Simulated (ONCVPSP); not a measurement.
Pseudopotential generation for Po (Z = 84): ONCV, PBEsol, fully relativistic.

* Element: Po
* Generator: ONCVPSP 4.0.1
* Type: optimised norm-conserving Vanderbilt (ONCV)
* Functional: PBEsol
* Relativity: fully relativistic
* Frozen core: [Xe] 4f14 5d10
* Valence charge: 6
* Reference configuration: 6s1 6p5
* Partial waves: 6s: rc 1.65 bohr, ncon 3, nbas 6, qcut 3 1/bohr, 1 projector; 6p: rc 2.45 bohr, ncon 4, nbas 7, qcut 3.5 1/bohr, 2 projectors, debl 2.7 Ha
* Local potential: polynomial inside 1.60 bohr (lpopt 5, dvloc0 0 Ha)
* Core correction: polynomial model core, fcfact 0.45

Open shells are filled in proportion to 2j + 1.

Poles of the logarithmic derivatives, all-electron (AE) and pseudo (PS). s: poles at 3.4 (AE) and 2.6 (PS) Ha. p3/2: poles at 1.0 (AE) and 1.0 (PS) Ha. p1/2: poles at 0.6 (AE) and 0.6, 3.4 (PS) Ha. Test radii: s 1.68, p3/2 2.49, p1/2 2.49 bohr.

- Cutoffs needed: 25 Ha and 32 Ha (the cutoffs (Ha) at which the residual kinetic energy of the hardest occupied pseudo-wave falls to 1 and 0.1 mHa per electron)
- Ghost test: ghosts flagged at negative energy: s at -79.5 eV; GHOST(+) flagged for p3/2 at 71.2 eV, p1/2 at 92.2 eV; a true bound ghost makes a file unfit for plane-wave use
- Largest excitation error: -107 meV (all-electron minus pseudo) for 6s2 6p1, out of 4 test configurations
- rms error of d²Exc/dni dnj: 12.05 mHa without and 2.18 mHa with the model core

Cost: the ONCVPSP run behind this took 8.1 s of wall time on one thread (processor not recorded).
